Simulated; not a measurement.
Species: C10H9N, SMILES `Cc1ccc2cccnc2c1` (charge 0, multiplicity 1), formula C10H9N.

**Question.** How many basis functions does frozen-core CCSD(T)/cc-pVDZ // B3LYP-D3(BJ)/def2-SVP use, how many core orbitals are frozen, and how many electrons are correlated?

**Answer.** 199 basis functions and 11 frozen orbitals, which leaves 54 correlated electrons. Core time is of the order of minutes.
